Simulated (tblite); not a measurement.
Start geometry of `CC1=C[Si@H](CC#N)C=C[SiH2]1` from a force field or distance geometry (Å):
```
atom  x, y, z in Å
C1    -2.1536    1.3246    1.3219
C2    -1.1305    0.5292    0.6031
C3    -0.1078   -0.0745    1.2478
Si4    1.0946   -1.0254    0.2410
C5     2.5119   -0.0566   -0.3803
C6     2.7717    1.0317    0.5574
N7     2.9737    1.9004    1.2945
C8     0.1450   -1.9286   -1.0350
C9    -0.8691   -1.3403   -1.6610
Si10  -1.3240    0.3966   -1.2271
H11   -2.7178    0.6481    2.0308
H12   -2.8434    1.7747    0.5956
H13   -1.6305    2.0508    1.9784
H14    0.0120   -0.0055    2.3171
H15    1.6714   -2.0462    1.1688
H16    2.4196    0.3327   -1.3957
H17    3.4318   -0.7067   -0.3709
H18    0.3499   -2.9618   -1.3385
H19   -1.4723   -1.8161   -2.4229
H20   -0.4323    1.3652   -1.8986
H21   -2.7094    0.6247   -1.6270
```

**Question.** What comes out of this run: GFN2-xTB geometry optimisation, gas phase (tblite)?

**Answer.** 
```
atom  x, y, z in Å
C1    -2.1586    1.6211    1.2095
C2    -1.2797    0.6180    0.5271
C3    -0.1028    0.2617    1.0483
Si4    1.0923   -0.9691    0.2965
C5     2.7134   -0.0365   -0.1906
C6     3.3661    0.4446    0.9804
N7     3.8623    0.8159    1.9433
C8     0.3921   -1.7085   -1.2852
C9    -0.7840   -1.3671   -1.8056
Si10  -1.9537   -0.0786   -1.0959
H11   -3.1305    1.1789    1.4250
H12   -2.3292    2.4756    0.5553
H13   -1.7186    1.9742    2.1408
H14    0.2062    0.7189    1.9856
H15    1.4492   -2.0389    1.2440
H16    2.4842    0.8097   -0.8400
H17    3.3899   -0.7054   -0.7232
H18    0.9852   -2.4700   -1.7836
H19   -1.1166   -1.8562   -2.7161
H20   -2.1075    1.0211   -2.0640
H21   -3.2688   -0.6927   -0.8520
```

The energy falls by 0.607 eV over 192 L-BFGS steps, the largest force on an atom goes from 2.94 to 0.010 eV/Å, and the atoms move by 0.821 Å rms after alignment. The bond that changes most is Si4–C5 (SiH silicon to sp3 carbon bound to silicon), which lengthens by 0.107 Å. Bonds longer at the end by more than 0.005 Å: 8 of 21; shorter: 9. Among the angles that change most is C5–Si4–C8, from 115.3° to 106.9°. Among the dihedrals that turn most is H11–C1–C2–C3, from -63° to -122°. Rotational constants go from 1325, 825.2, 626.8 to 1552, 637.4, 485.1 MHz. The orientation of the end geometry is arbitrary; only internal coordinates are fixed.

Time: 2.2 s. Hardware: an Arm Neoverse V1 with one thread, shared host with 32 logical CPUs at a one-minute load of 24.

Its lowest GFN2-xTB frequency is 10 cm⁻¹, too small to tell a flat minimum from a shallow saddle. One conformer, not necessarily the lowest.

The numbers are calculated, not measured.
